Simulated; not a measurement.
Born–Oppenheimer molecular dynamics of BF2H7N2O (13 atoms, charge 0, multiplicity 1). It starts at the highest image of a converged band. Of that band: A vibrational analysis at the climbing image gives one clearly imaginary mode, 45i cm⁻¹: a first-order saddle point.

The calculation used an electronic-structure code, RKS CAM-B3LYP-D4/6-31G.

```yaml
ensemble: NVE (velocity Verlet)
time_step: 0.5 fs
steps_asked: 200
starting_velocities_drawn_for: 100 K
seed: 10659
```

Frames 2.5 fs apart, positions in Å, forces in eV/Å.

Velocities at 55.0 fs (Å/ps):

```
B -0.06 -3.52 -2.39
O -1.61 0.50 -1.25
F -1.33 0.47 0.46
F 1.28 -0.05 -1.70
H 4.58 6.02 2.61
N 0.09 0.83 3.42
H 0.98 -5.28 -8.69
N 2.29 -1.13 0.43
H -4.78 5.09 20.85
H 1.85 11.54 -1.52
H -8.42 -0.92 5.97
H 3.27 10.07 -2.23
H -3.23 -0.54 -1.90
```

```xyz
13
Properties=species:S:1:pos:R:3:forces:R:3 time_fs=55.0 energy_less_start_eV=0.054 T=62
B -0.998 0.370 -0.904 0.30 0.29 -0.11
O -1.275 -0.549 0.166 -0.11 -0.12 0.15
F -1.093 -0.237 -2.200 0.01 0.33 0.33
F -1.770 1.575 -0.821 0.09 -0.30 -0.21
H 0.976 0.256 0.161 -0.31 0.30 -0.30
N 0.537 0.817 -0.684 0.00 -0.31 0.09
H 0.068 -0.886 1.297 0.12 -0.17 -0.07
N 1.090 -0.783 1.392 0.32 0.14 0.57
H -2.181 -0.875 0.157 -0.30 -0.19 0.10
H 1.045 0.617 -1.543 0.10 0.08 -0.09
H 0.540 1.819 -0.503 0.09 0.05 0.00
H 1.399 -0.510 2.322 -0.21 0.25 -0.14
H 1.616 -1.601 1.125 -0.10 -0.35 -0.30
13
Properties=species:S:1:pos:R:3:forces:R:3 time_fs=57.5 energy_less_start_eV=0.036 T=75
B -0.997 0.362 -0.910 0.10 0.46 0.15
O -1.279 -0.548 0.163 -0.48 -0.40 0.33
F -1.096 -0.235 -2.199 0.06 0.22 0.10
F -1.767 1.574 -0.825 0.13 -0.34 -0.22
H 0.978 0.278 0.159 -0.19 -0.01 -0.16
N 0.537 0.819 -0.676 0.00 -0.05 -0.49
H 0.076 -0.902 1.274 0.18 0.04 0.09
N 1.096 -0.786 1.395 0.10 -0.09 0.14
H -2.198 -0.866 0.211 0.22 0.08 -0.05
H 1.051 0.648 -1.546 -0.03 0.05 0.22
H 0.521 1.819 -0.488 0.04 0.08 0.01
H 1.401 -0.479 2.312 -0.18 0.06 -0.07
H 1.607 -1.613 1.112 0.03 -0.11 -0.06
13
Properties=species:S:1:pos:R:3:forces:R:3 time_fs=60.0 energy_less_start_eV=0.055 T=62
B -0.996 0.356 -0.915 -0.13 0.50 0.42
O -1.285 -0.549 0.162 -0.35 -0.41 0.40
F -1.099 -0.233 -2.197 0.11 0.12 -0.11
F -1.763 1.573 -0.831 0.14 -0.31 -0.22
H 0.970 0.298 0.149 0.08 -0.39 0.20
N 0.538 0.820 -0.670 -0.31 0.60 -0.82
H 0.092 -0.916 1.257 -0.08 0.19 0.17
N 1.103 -0.789 1.397 0.17 -0.54 -0.44
H -2.205 -0.853 0.262 0.26 0.17 -0.19
H 1.057 0.681 -1.538 0.05 -0.08 0.13
H 0.505 1.823 -0.473 0.00 -0.09 0.00
H 1.393 -0.445 2.299 -0.01 -0.09 0.16
H 1.599 -1.629 1.097 0.06 0.35 0.30
13
Properties=species:S:1:pos:R:3:forces:R:3 time_fs=62.5 energy_less_start_eV=0.072 T=50
B -0.996 0.354 -0.918 -0.21 0.44 0.57
O -1.292 -0.551 0.162 0.42 -0.15 0.31
F -1.102 -0.230 -2.195 0.15 0.02 -0.26
F -1.759 1.570 -0.837 0.08 -0.22 -0.18
H 0.966 0.298 0.149 0.13 -0.40 0.19
N 0.536 0.824 -0.667 -0.48 0.62 -0.53
H 0.105 -0.920 1.250 -0.25 0.20 0.16
N 1.110 -0.794 1.398 -0.06 -0.13 -0.36
H -2.200 -0.832 0.303 -0.37 0.00 -0.17
H 1.066 0.710 -1.524 0.18 -0.17 -0.15
H 0.489 1.823 -0.457 -0.01 -0.05 0.03
H 1.383 -0.415 2.294 0.07 -0.25 0.06
H 1.597 -1.629 1.097 0.35 0.09 0.32
13
Properties=species:S:1:pos:R:3:forces:R:3 time_fs=65.0 energy_less_start_eV=0.062 T=57
B -0.997 0.354 -0.918 -0.15 0.32 0.49
O -1.298 -0.553 0.163 0.33 -0.14 0.36
F -1.105 -0.227 -2.195 0.16 -0.05 -0.30
F -1.754 1.567 -0.843 -0.05 -0.07 -0.10
H 0.968 0.275 0.159 -0.07 -0.03 -0.20
N 0.533 0.830 -0.666 -0.11 -0.02 -0.17
H 0.104 -0.912 1.252 -0.02 0.05 0.10
N 1.117 -0.799 1.398 -0.47 0.41 -0.11
H -2.212 -0.809 0.333 -0.18 0.08 -0.24
H 1.085 0.730 -1.517 0.00 -0.11 -0.03
H 0.472 1.820 -0.439 0.04 0.11 0.07
H 1.378 -0.401 2.292 0.10 -0.29 -0.06
H 1.614 -1.625 1.116 0.44 -0.26 0.19
13
Properties=species:S:1:pos:R:3:forces:R:3 time_fs=67.5 energy_less_start_eV=0.058 T=59
B -0.998 0.355 -0.915 -0.03 0.13 0.26
O -1.303 -0.557 0.165 -0.12 -0.15 0.44
F -1.106 -0.225 -2.195 0.16 -0.08 -0.24
F -1.750 1.563 -0.850 -0.22 0.12 -0.01
H 0.967 0.250 0.158 -0.17 0.28 -0.36
N 0.530 0.836 -0.666 0.19 -0.37 0.02
H 0.102 -0.903 1.261 0.19 -0.21 0.01
N 1.123 -0.803 1.397 -0.24 0.09 -0.21
H -2.234 -0.781 0.348 0.33 0.19 -0.33
H 1.103 0.743 -1.511 -0.24 0.00 0.14
H 0.458 1.823 -0.417 0.12 0.00 0.02
H 1.379 -0.403 2.287 0.12 -0.10 0.09
H 1.654 -1.631 1.147 -0.10 0.10 0.17
13
Properties=species:S:1:pos:R:3:forces:R:3 time_fs=70.0 energy_less_start_eV=0.060 T=58
B -1.000 0.358 -0.911 0.10 -0.12 0.04
O -1.308 -0.560 0.169 0.24 0.13 0.22
F -1.107 -0.222 -2.196 0.18 -0.08 -0.11
F -1.746 1.560 -0.857 -0.37 0.30 0.07
H 0.957 0.240 0.137 -0.06 0.28 -0.15
N 0.527 0.841 -0.666 0.01 -0.28 0.23
H 0.109 -0.905 1.270 0.07 -0.38 -0.07
N 1.127 -0.807 1.395 0.31 -0.06 0.05
H -2.241 -0.743 0.346 -0.05 0.03 -0.18
H 1.108 0.756 -1.498 -0.17 0.04 -0.12
H 0.450 1.825 -0.394 0.17 -0.17 -0.05
H 1.387 -0.410 2.288 0.02 0.08 0.07
H 1.689 -1.633 1.188 -0.45 0.21 0.00
13
Properties=species:S:1:pos:R:3:forces:R:3 time_fs=72.5 energy_less_start_eV=0.068 T=52
B -1.001 0.359 -0.907 0.18 -0.31 -0.15
O -1.312 -0.564 0.174 0.45 0.37 -0.02
F -1.108 -0.220 -2.197 0.22 -0.07 0.02
F -1.744 1.558 -0.864 -0.48 0.42 0.15
H 0.944 0.246 0.108 0.20 -0.04 0.31
N 0.524 0.845 -0.665 -0.27 -0.16 0.03
H 0.121 -0.929 1.275 -0.06 -0.33 -0.07
N 1.133 -0.810 1.393 0.36 0.35 0.54
H -2.251 -0.704 0.332 -0.32 -0.10 -0.03
H 1.103 0.771 -1.493 -0.06 0.04 -0.34
H 0.453 1.819 -0.373 0.13 0.00 -0.03
H 1.395 -0.413 2.291 -0.18 0.14 -0.11
H 1.701 -1.627 1.228 -0.16 -0.32 -0.29
13
Properties=species:S:1:pos:R:3:forces:R:3 time_fs=75.0 energy_less_start_eV=0.068 T=53
B -1.001 0.359 -0.903 0.23 -0.34 -0.25
O -1.314 -0.565 0.179 -0.22 0.40 -0.06
F -1.108 -0.218 -2.198 0.24 -0.07 0.12
F -1.743 1.557 -0.870 -0.54 0.45 0.20
H 0.942 0.249 0.097 0.31 -0.25 0.42
N 0.520 0.848 -0.664 -0.10 -0.19 -0.33
H 0.130 -0.972 1.276 0.04 -0.08 0.00
N 1.139 -0.813 1.394 0.12 0.13 0.41
H -2.275 -0.670 0.316 0.28 -0.10 -0.04
H 1.093 0.788 -1.506 -0.21 0.03 -0.08
H 0.463 1.813 -0.354 0.04 0.18 -0.02
H 1.394 -0.407 2.289 -0.22 0.18 -0.05
H 1.702 -1.636 1.252 0.02 -0.33 -0.31
13
Properties=species:S:1:pos:R:3:forces:R:3 time_fs=77.5 energy_less_start_eV=0.064 T=55
B -1.000 0.358 -0.901 0.26 -0.19 -0.23
O -1.318 -0.566 0.183 -0.34 0.46 -0.19
F -1.107 -0.217 -2.199 0.26 -0.11 0.17
F -1.744 1.557 -0.875 -0.55 0.38 0.23
H 0.957 0.240 0.107 0.06 -0.05 -0.05
N 0.516 0.850 -0.664 0.29 -0.27 0.04
H 0.142 -1.019 1.277 0.12 0.22 0.06
N 1.147 -0.815 1.396 0.04 -0.67 -0.09
H -2.286 -0.642 0.298 0.32 -0.18 0.05
H 1.071 0.807 -1.524 -0.23 -0.02 0.12
H 0.476 1.816 -0.336 -0.04 -0.03 -0.11
H 1.380 -0.392 2.285 -0.11 0.12 0.10
H 1.704 -1.661 1.258 -0.09 0.33 -0.08
13
Properties=species:S:1:pos:R:3:forces:R:3 time_fs=80.0 energy_less_start_eV=0.083 T=42
B -0.998 0.355 -0.900 0.18 0.03 -0.11
O -1.322 -0.564 0.187 0.23 0.55 -0.36
F -1.106 -0.215 -2.199 0.29 -0.15 0.17
F -1.746 1.559 -0.880 -0.48 0.23 0.24
H 0.976 0.227 0.114 -0.18 0.15 -0.43
N 0.513 0.851 -0.664 0.40 -0.36 0.58
H 0.159 -1.054 1.281 -0.07 0.38 0.02
N 1.155 -0.819 1.398 -0.14 -0.60 -0.13
H -2.281 -0.625 0.283 -0.30 -0.27 0.18
H 1.036 0.824 -1.536 0.02 -0.08 -0.05
H 0.486 1.817 -0.325 -0.12 -0.18 -0.14
H 1.360 -0.369 2.284 0.00 -0.10 -0.05
H 1.702 -1.670 1.260 0.17 0.38 0.08
13
Properties=species:S:1:pos:R:3:forces:R:3 time_fs=82.5 energy_less_start_eV=0.084 T=41
B -0.994 0.352 -0.899 -0.10 0.23 0.04
O -1.326 -0.561 0.190 0.05 0.51 -0.37
F -1.103 -0.214 -2.199 0.32 -0.17 0.15
F -1.750 1.561 -0.884 -0.33 0.07 0.23
H 0.985 0.223 0.098 -0.17 0.11 -0.35
N 0.512 0.850 -0.661 0.33 -0.49 0.32
H 0.172 -1.067 1.286 -0.23 0.33 -0.08
N 1.162 -0.826 1.399 -0.47 0.06 0.03
H -2.290 -0.624 0.277 -0.09 -0.25 0.15
H 1.003 0.837 -1.551 0.15 -0.12 -0.07
H 0.489 1.810 -0.322 -0.16 0.04 -0.01
H 1.339 -0.353 2.282 0.12 -0.21 -0.13
H 1.711 -1.659 1.265 0.55 -0.10 0.09
```

Of the whole run (100 fs, mean temperature of the second half 56 K): The conserved energy stayed within 0.029 meV per atom of its start (net change 0.021 meV per atom), so the integration is sound. The temperature averaged 0.56 of the 100 K drawn at the start: a run that starts near a minimum puts about half its kinetic energy into the potential. A run of 0.1 ps of so small a system gives no equilibrium averages. The orbitals stay closed-shell, which can raise the energy where a bond breaks towards radicals; this wasn't checked here. Limits of this set-up: no polarisation functions.

Time of the run: 5.5 min on 2 threads of Intel(R) Xeon(R) Platinum 8488C (Sapphire Rapids), on a shared host, peak memory 0.21 GiB.
